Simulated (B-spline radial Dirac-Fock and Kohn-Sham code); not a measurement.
In the model described below, an L1 (2s) vacancy in rutherfordium as Rf³⁺ in the configuration [Rn] 5f14 7s1 (predicted ground configuration), lives for 0.035 fs, which corresponds to a natural width of 18.6 eV. Out of 1000 such holes, about 252 decay by emitting a photon, 617 by a Coster-Kronig transition that moves the hole within the L shell, and the rest by ordinary Auger emission. The strongest X-ray line is Lβ4 (L1-M2) at 23245.9 eV, with 37 % of the radiative rate. The strongest electron group is L1-L3M5 near 2905 eV, with 27 % of the non-radiative rate. The Coster-Kronig yields by final subshell (the deeper hole where both stay in the shell) are L2 0.043, L3 0.574. Independent-particle models tend to overestimate Coster-Kronig rates.

Level of theory: independent-particle rates on relativistic LDA orbitals of the hole state (multipoles up to L = 3, Coulomb Auger matrix elements, transition energies from Dirac-Fock); a radial finite-basis atomic code.

Values without a named source are computed, but for edge energies of neutral atoms, which are taken from tables.
